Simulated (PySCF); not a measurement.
Molecule: `InChI=1S/CH9GeNSi/c2-1-4-3/h1,3-4H2,2H3`.

Atoms are numbered as in `[NH2:1][SiH2:2][CH2:3][GeH3:4]`. Hydrogens are named by the atom that carries them.

Geometry PBE0-D3(BJ)/def2-SVP throughout; GIAO in PySCF 2.14, gas phase, one conformer, non-relativistic; equivalent atoms averaged; basis pcSseg-1.

Q: How do the absolute shieldings σ depend on the functional? (ppm; last column core-seconds on 1 thread of an Arm Neoverse V2, shared host; the GGAs took longer than the global hybrids here, which isn't the general rule, and the cause wasn't traced)

A: 
```csv
functional,kind,N1,Si2,C3,Ge4,H(Si2),H(Ge4),H(N1),H(C3),core-s
HF,Hartree–Fock,261.7,422.2,203.1,1685.5,27.34,27.95,31.46,32.01,7.5
LDA,LDA,253.4,347.0,187.5,1484.8,25.48,26.53,30.88,30.54,15
PBE,GGA,250.1,364.5,187.0,1499.2,26.08,27.14,31.30,31.01,16
BLYP,GGA,246.3,356.5,180.9,1476.1,26.38,27.35,31.47,31.20,16
BP86,GGA,249.5,363.9,186.4,1492.7,26.17,27.16,31.35,31.07,16
OPBE,GGA,252.7,387.8,192.7,1508.6,26.22,27.25,31.31,31.08,16
KT2,GGA,251.6,389.0,190.4,1559.6,26.09,27.16,31.24,31.00,16
KT3,GGA,250.0,394.9,189.1,1542.0,26.46,27.49,31.40,31.20,16
B97-D,GGA,249.0,378.1,185.2,1489.0,26.52,27.37,31.49,31.26,17
B3LYP,global hybrid,250.7,369.2,186.6,1520.2,26.57,27.43,31.42,31.33,12
```

Q: Which nucleus moves most, in ppm?

A: Ge4 (germanium bonded to C, 3 H): from 1476.1 ppm with BLYP to 1685.5 ppm with HF. The smallest spread is 0.60 ppm, at H(N1). Proton shifts span only some 12 ppm, so a few tenths of a ppm matter as much there as several ppm in carbon.

Relativistic effects, spin–orbit coupling among them, are left out; they matter for Ge and for the light atoms bonded to it.
